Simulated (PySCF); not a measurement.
PySCF input for the HSO radical (H bound to S), SMILES S[O], multiplicity 2, PBE/def2-TZVPD. Coordinates come from a r2SCAN-D4/def2-TZVPD optimisation.

```python
import numpy as np
from pyscf import gto, scf, dft, lo
from pyscf.data import radii
from pyscf.prop.polarizability import uks as pol

mol = gto.M(
    atom='''
    S    -0.09861457   -0.45947909    0.00000000
    O     0.04788388    1.03634288    0.00000000
    H     1.19476210   -0.93907758    0.00000000
    ''',
    basis='def2-TZVPD',
    charge=0,
    spin=1,
    max_memory=1600,
    verbose=4,
)
mf = dft.UKS(mol, xc='pbe').density_fit(auxbasis='def2-universal-jkfit')
mf.grids.level = 3
mf.conv_tol = 1e-10
mf.max_cycle = 100
mf.kernel()
fine, coarse = mf.grids, dft.Grids(mol).set(level=1).build(with_non0tab=True)
for _ in range(3):  # follow internal instabilities
    mf.grids = coarse
    mo, _, stable, _ = mf.stability(return_status=True, nroots=4)
    mf.grids = fine
    if stable:
        break
    mf.kernel(mf.make_rdm1(mo, mf.mo_occ))
mf.analyze()

# [left out here: the lines that compute and print the populations, bond orders and multipoles]
```

Program output:

```
PySCF version 2.14.0

[INPUT] verbose = 4
[INPUT] num. atoms = 3
[INPUT] num. electrons = 25
[INPUT] charge = 0
[INPUT] spin (= nelec alpha-beta = 2S) = 1
[INPUT] symmetry False subgroup None
[INPUT] Mole.unit = angstrom
[INPUT] Symbol           X                Y                Z      unit          X                Y                Z       unit  Magmom
[INPUT]  1 S     -0.098614570000  -0.459479090000   0.000000000000 AA   -0.186354529192  -0.868289640064   0.000000000000 Bohr   0.0
[INPUT]  2 O      0.047883880000   1.036342880000   0.000000000000 AA    0.090487418982   1.958404214343   0.000000000000 Bohr   0.0
[INPUT]  3 H      1.194762100000  -0.939077580000   0.000000000000 AA    2.257773153010  -1.774599435919   0.000000000000 Bohr   0.0

nuclear repulsion = 53.0582051515675
number of shells = 35
number of NR pGTOs = 138
number of NR cGTOs = 95
basis = def2-TZVPD
ecp = {}


[settings echo left out]
init E= -473.984502215741
  alpha nocc = 13  HOMO = -0.227360083660898  LUMO = -0.0658114022383595
  beta  nocc = 12  HOMO = -0.316839009183866  LUMO = -0.227360083660891

WARN: HOMO -0.227360083660898 >= LUMO -0.227360083660891

cycle= 1 E= -473.606392305893  delta_E= 0.378  |g|= 0.636  |ddm|= 1.03
  alpha nocc = 13  HOMO = -0.050790350955749  LUMO = -0.0279963396304866
  beta  nocc = 12  HOMO = -0.11211107888338  LUMO = -0.0299414920001296
  HOMO = -0.0507903509557  LUMO = -0.0299414920001  gap/eV = 0.56733
cycle= 2 E= -470.798468994912  delta_E= 2.81  |g|= 2.33  |ddm|=  1.6
  alpha nocc = 13  HOMO = -0.214039330138966  LUMO = -0.0426265787019764
  beta  nocc = 12  HOMO = -0.250822105415573  LUMO = -0.168702174309018
  HOMO = -0.214039330139  LUMO = -0.168702174309  gap/eV = 1.23369
cycle= 3 E= -473.767357090557  delta_E= -2.97  |g|= 0.0917  |ddm|=  1.4
  alpha nocc = 13  HOMO = -0.215511876293488  LUMO = -0.0485850348336477
  beta  nocc = 12  HOMO = -0.246945291004963  LUMO = -0.165702526201621
  HOMO = -0.215511876293  LUMO = -0.165702526202  gap/eV = 1.35538
cycle= 4 E= -473.766624980151  delta_E= 0.000732  |g|= 0.0892  |ddm|= 0.129
  alpha nocc = 13  HOMO = -0.218655951924125  LUMO = -0.0476309629378966
  beta  nocc = 12  HOMO = -0.250647332980179  LUMO = -0.16766422356342
  HOMO = -0.218655951924  LUMO = -0.167664223563  gap/eV = 1.38756
cycle= 5 E= -473.77062886282  delta_E= -0.004  |g|= 0.0319  |ddm|= 0.0574
  alpha nocc = 13  HOMO = -0.218157591198817  LUMO = -0.0462339528450524
  beta  nocc = 12  HOMO = -0.250864457935158  LUMO = -0.166554556086581
  HOMO = -0.218157591199  LUMO = -0.166554556087  gap/eV = 1.40419
cycle= 6 E= -473.771002494783  delta_E= -0.000374  |g|= 0.012  |ddm|= 0.0159
  alpha nocc = 13  HOMO = -0.21994996464973  LUMO = -0.0471727234522735
  beta  nocc = 12  HOMO = -0.252576037533338  LUMO = -0.167880808502431
  HOMO = -0.21994996465  LUMO = -0.167880808502  gap/eV = 1.41687
cycle= 7 E= -473.771065126592  delta_E= -6.26e-05  |g|= 0.00207  |ddm|= 0.00933
  alpha nocc = 13  HOMO = -0.219779147613265  LUMO = -0.0470244679752375
  beta  nocc = 12  HOMO = -0.252472757226649  LUMO = -0.16761805173153
  HOMO = -0.219779147613  LUMO = -0.167618051732  gap/eV = 1.41938
cycle= 8 E= -473.771067414036  delta_E= -2.29e-06  |g|= 0.000202  |ddm|= 0.00223
  alpha nocc = 13  HOMO = -0.219775377574  LUMO = -0.0469997568593512
  beta  nocc = 12  HOMO = -0.252431878502897  LUMO = -0.167592070493093
  HOMO = -0.219775377574  LUMO = -0.167592070493  gap/eV = 1.41998
cycle= 9 E= -473.771067432648  delta_E= -1.86e-08  |g|= 6.83e-05  |ddm|= 0.000229
  alpha nocc = 13  HOMO = -0.219772803680448  LUMO = -0.0470011827722989
  beta  nocc = 12  HOMO = -0.252423440155717  LUMO = -0.167585298357842
  HOMO = -0.21977280368  LUMO = -0.167585298358  gap/eV = 1.42009
cycle= 10 E= -473.771067435042  delta_E= -2.39e-09  |g|= 1.49e-05  |ddm|= 6.13e-05
  alpha nocc = 13  HOMO = -0.219775664020458  LUMO = -0.047003079727202
  beta  nocc = 12  HOMO = -0.25242521323112  LUMO = -0.167586134949083
  HOMO = -0.21977566402  LUMO = -0.167586134949  gap/eV = 1.42015
cycle= 11 E= -473.771067435188  delta_E= -1.46e-10  |g|= 2.21e-06  |ddm|= 2e-05
  alpha nocc = 13  HOMO = -0.219775396540754  LUMO = -0.0470028453869812
  beta  nocc = 12  HOMO = -0.252424750076756  LUMO = -0.167585771692025
  HOMO = -0.219775396541  LUMO = -0.167585771692  gap/eV = 1.42015
cycle= 12 E= -473.771067435193  delta_E= -5e-12  |g|= 7.91e-07  |ddm|= 3.5e-06
  alpha nocc = 13  HOMO = -0.219775517644835  LUMO = -0.0470029304808829
  beta  nocc = 12  HOMO = -0.252424947340394  LUMO = -0.167585926264039
  HOMO = -0.219775517645  LUMO = -0.167585926264  gap/eV = 1.42015
Extra cycle  E= -473.771067435193  delta_E= -2.27e-13  |g|= 1.15e-06  |ddm|= 1.19e-06
converged SCF energy = -473.771067435193  <S^2> = 0.75327631  2S+1 = 2.0032736
tot grids = 13968
uhf_internal: lowest eigs of H = [0.31482382 0.34250883 0.36019163 0.37867279]
<class 'pyscf.df.df_jk.DFUKS'> wavefunction is stable in the internal stability analysis
**** SCF Summaries ****
[...]
spin_pop of  0 S 4py      -0.00027
spin_pop of  0 S 4pz       0.00166
spin_pop of  0 S 5px      -0.00002
spin_pop of  0 S 5py       0.00001
spin_pop of  0 S 5pz       0.00003
spin_pop of  0 S 6px      -0.00000
spin_pop of  0 S 6py      -0.00000
spin_pop of  0 S 6pz       0.00003
spin_pop of  0 S 7px       0.00000
spin_pop of  0 S 7py       0.00000
spin_pop of  0 S 7pz       0.00000
spin_pop of  0 S 3dxy     -0.00111
spin_pop of  0 S 3dyz      0.01354
spin_pop of  0 S 3dz^2     0.00127
spin_pop of  0 S 3dxz      0.00058
spin_pop of  0 S 3dx2-y2   -0.00026
spin_pop of  0 S 4dxy      0.00000
spin_pop of  0 S 4dyz      0.00051
spin_pop of  0 S 4dz^2    -0.00003
spin_pop of  0 S 4dxz      0.00003
spin_pop of  0 S 4dx2-y2   -0.00008
spin_pop of  0 S 5dxy     -0.00011
spin_pop of  0 S 5dyz      0.00062
spin_pop of  0 S 5dz^2     0.00000
spin_pop of  0 S 5dxz      0.00000
spin_pop of  0 S 5dx2-y2   -0.00001
spin_pop of  0 S 4f-3      0.00003
spin_pop of  0 S 4f-2      0.00005
spin_pop of  0 S 4f-1     -0.00009
spin_pop of  0 S 4f+0     -0.00020
spin_pop of  0 S 4f+1     -0.00015
spin_pop of  0 S 4f+2      0.00002
spin_pop of  0 S 4f+3     -0.00001
spin_pop of  1 O 1s       -0.00000
spin_pop of  1 O 2s        0.00455
spin_pop of  1 O 3s       -0.00030
spin_pop of  1 O 4s       -0.00005
spin_pop of  1 O 5s        0.00000
spin_pop of  1 O 6s       -0.00000
spin_pop of  1 O 2px       0.00586
spin_pop of  1 O 2py       0.00364
spin_pop of  1 O 2pz       0.45392
spin_pop of  1 O 3px      -0.00022
spin_pop of  1 O 3py       0.00000
spin_pop of  1 O 3pz       0.00366
spin_pop of  1 O 4px      -0.00005
spin_pop of  1 O 4py       0.00001
spin_pop of  1 O 4pz       0.00022
spin_pop of  1 O 5px      -0.00005
spin_pop of  1 O 5py      -0.00003
spin_pop of  1 O 5pz       0.00045
spin_pop of  1 O 3dxy     -0.00010
spin_pop of  1 O 3dyz      0.00037
spin_pop of  1 O 3dz^2     0.00006
spin_pop of  1 O 3dxz      0.00002
spin_pop of  1 O 3dx2-y2   -0.00002
spin_pop of  1 O 4dxy      0.00000
spin_pop of  1 O 4dyz      0.00009
spin_pop of  1 O 4dz^2     0.00006
spin_pop of  1 O 4dxz      0.00002
spin_pop of  1 O 4dx2-y2   -0.00001
spin_pop of  1 O 5dxy     -0.00003
spin_pop of  1 O 5dyz      0.00020
spin_pop of  1 O 5dz^2     0.00001
spin_pop of  1 O 5dxz      0.00001
spin_pop of  1 O 5dx2-y2    0.00002
spin_pop of  1 O 4f-3     -0.00000
spin_pop of  1 O 4f-2      0.00000
spin_pop of  1 O 4f-1     -0.00005
spin_pop of  1 O 4f+0     -0.00004
spin_pop of  1 O 4f+1     -0.00002
spin_pop of  1 O 4f+2      0.00005
spin_pop of  1 O 4f+3     -0.00001
spin_pop of  2 H 1s       -0.01410
spin_pop of  2 H 2s       -0.00007
spin_pop of  2 H 3s        0.00003
spin_pop of  2 H 2px      -0.00002
spin_pop of  2 H 2py      -0.00012
spin_pop of  2 H 2pz       0.00178
spin_pop of  2 H 3px      -0.00010
spin_pop of  2 H 3py      -0.00001
spin_pop of  2 H 3pz       0.00033
 ** Mulliken Spin Density (per atom)  **
spin density of  0 S =      0.54004
spin density of  1 O =      0.47224
spin density of  2 H =     -0.01228
 ** Mulliken pop alpha/beta on meta-lowdin orthogonal AOs **
 ** Mulliken pop       alpha | beta **
pop of  0 S 1s        0.99999 | 0.99999
pop of  0 S 2s        0.99981 | 0.99981
pop of  0 S 3s        0.85161 | 0.84368
pop of  0 S 4s        0.00681 | 0.00682
pop of  0 S 5s        0.00022 | 0.00022
pop of  0 S 6s        0.00009 | 0.00009
pop of  0 S 2px       0.99992 | 0.99992
pop of  0 S 2py       0.99989 | 0.99990
pop of  0 S 2pz       0.99995 | 0.99989
pop of  0 S 3px       0.65164 | 0.65131
pop of  0 S 3py       0.41306 | 0.41936
pop of  0 S 3pz       0.98990 | 0.46791
pop of  0 S 4px       0.00466 | 0.00465
pop of  0 S 4py       0.00727 | 0.00755
pop of  0 S 4pz       0.00338 | 0.00172
pop of  0 S 5px       0.00012 | 0.00014
pop of  0 S 5py       0.00163 | 0.00162
pop of  0 S 5pz       0.00007 | 0.00004
pop of  0 S 6px       0.00004 | 0.00004
pop of  0 S 6py       0.00003 | 0.00003
pop of  0 S 6pz       0.00004 | 0.00001
pop of  0 S 7px       0.00004 | 0.00004
pop of  0 S 7py       0.00001 | 0.00001
pop of  0 S 7pz       0.00002 | 0.00001
pop of  0 S 3dxy      0.02031 | 0.02142
pop of  0 S 3dyz      0.02111 | 0.00757
pop of  0 S 3dz^2     0.00482 | 0.00355
pop of  0 S 3dxz      0.00121 | 0.00063
pop of  0 S 3dx2-y2    0.00465 | 0.00491
pop of  0 S 4dxy      0.00020 | 0.00019
pop of  0 S 4dyz      0.00068 | 0.00017
pop of  0 S 4dz^2     0.00004 | 0.00008
pop of  0 S 4dxz      0.00006 | 0.00002
pop of  0 S 4dx2-y2    0.00073 | 0.00081
pop of  0 S 5dxy      0.00038 | 0.00049
pop of  0 S 5dyz      0.00062 | 0.00000
pop of  0 S 5dz^2     0.00013 | 0.00013
pop of  0 S 5dxz      0.00000 | 0.00000
pop of  0 S 5dx2-y2    0.00025 | 0.00026
pop of  0 S 4f-3      0.00043 | 0.00040
pop of  0 S 4f-2      0.00005 | 0.00000
pop of  0 S 4f-1      0.00008 | 0.00017
pop of  0 S 4f+0      0.00010 | 0.00030
pop of  0 S 4f+1      0.00017 | 0.00032
pop of  0 S 4f+2      0.00014 | 0.00011
pop of  0 S 4f+3      0.00010 | 0.00011
pop of  1 O 1s        0.99996 | 0.99997
pop of  1 O 2s        0.91379 | 0.90923
pop of  1 O 3s        0.00445 | 0.00475
pop of  1 O 4s        0.00120 | 0.00126
pop of  1 O 5s        0.00024 | 0.00024
pop of  1 O 6s        0.00012 | 0.00012
pop of  1 O 2px       0.92165 | 0.91579
pop of  1 O 2py       0.69977 | 0.69613
pop of  1 O 2pz       0.97186 | 0.51794
pop of  1 O 3px       0.00364 | 0.00386
pop of  1 O 3py       0.00062 | 0.00062
pop of  1 O 3pz       0.00366 | 0.00000
pop of  1 O 4px       0.00047 | 0.00051
pop of  1 O 4py       0.00018 | 0.00016
pop of  1 O 4pz       0.00053 | 0.00031
pop of  1 O 5px       0.00043 | 0.00048
pop of  1 O 5py       0.00061 | 0.00064
pop of  1 O 5pz       0.00063 | 0.00018
pop of  1 O 3dxy      0.00307 | 0.00317
pop of  1 O 3dyz      0.00283 | 0.00246
pop of  1 O 3dz^2     0.00155 | 0.00148
pop of  1 O 3dxz      0.00002 | 0.00001
pop of  1 O 3dx2-y2    0.00421 | 0.00424
pop of  1 O 4dxy      0.00043 | 0.00042
pop of  1 O 4dyz      0.00031 | 0.00022
pop of  1 O 4dz^2     0.00042 | 0.00036
pop of  1 O 4dxz      0.00002 | 0.00000
pop of  1 O 4dx2-y2    0.00069 | 0.00070
pop of  1 O 5dxy      0.00025 | 0.00028
pop of  1 O 5dyz      0.00033 | 0.00013
pop of  1 O 5dz^2     0.00012 | 0.00011
pop of  1 O 5dxz      0.00002 | 0.00002
pop of  1 O 5dx2-y2    0.00008 | 0.00006
pop of  1 O 4f-3      0.00027 | 0.00027
pop of  1 O 4f-2      0.00001 | 0.00000
pop of  1 O 4f-1      0.00012 | 0.00018
pop of  1 O 4f+0      0.00004 | 0.00008
pop of  1 O 4f+1      0.00000 | 0.00002
pop of  1 O 4f+2      0.00015 | 0.00010
pop of  1 O 4f+3      0.00023 | 0.00024
pop of  2 H 1s        0.46092 | 0.47502
pop of  2 H 2s        0.00516 | 0.00522
pop of  2 H 3s        0.00103 | 0.00100
pop of  2 H 2px       0.00170 | 0.00172
pop of  2 H 2py       0.00111 | 0.00122
pop of  2 H 2pz       0.00179 | 0.00001
pop of  2 H 3px       0.00115 | 0.00125
pop of  2 H 3py       0.00124 | 0.00126
pop of  2 H 3pz       0.00048 | 0.00016
In total            13.00000 | 12.00000
 [note: PySCF takes these on meta-Lowdin orbitals]
 ** Mulliken atomic charges   ( Nelec_alpha | Nelec_beta ) **
charge of  0S =      0.56714  (     7.98645      7.44641 )
charge of  1O =     -0.60570  (     4.53897      4.06673 )
charge of  2H =      0.03856  (     0.47458      0.48686 )
Dipole moment(X, Y, Z, Debye):  0.53251, -2.05219,  0.00000
Mulliken charges [ 0.153 -0.332  0.179] spin [ 0.596   0.4311 -0.0271]
lowdin charges [ 0.746  -0.6285 -0.1175] spin [0.5199 0.4581 0.0219]
meta_lowdin charges [ 0.5671 -0.6057  0.0386] spin [ 0.54    0.4722 -0.0123]
bond order S1-O2: Mayer 1.789, Wiberg (Lowdin) 3.321
bond order S1-H3: Mayer 0.871, Wiberg (Lowdin) 1.208
bond order O2-H3: Mayer 0.069, Wiberg (Lowdin) 0.314
dipole / D [ 0.5325 -2.0522  0.    ] traceless quadrupole (Buckingham) / D A [[ 1.4734 -1.4286  0.    ]
 [-1.4286 -1.5729  0.    ]
 [ 0.      0.      0.0995]]
ESP charges [ 0.1303 -0.2528  0.1225]
Isotropic polarizability 26.904571907
Polarizability anisotropy 9.14855045053
 [note: both in bohr^3; this anisotropy uses the diagonal elements only and leaves out xy = -2.003, so the full anisotropy is larger]
```

Self-consistency was reached.
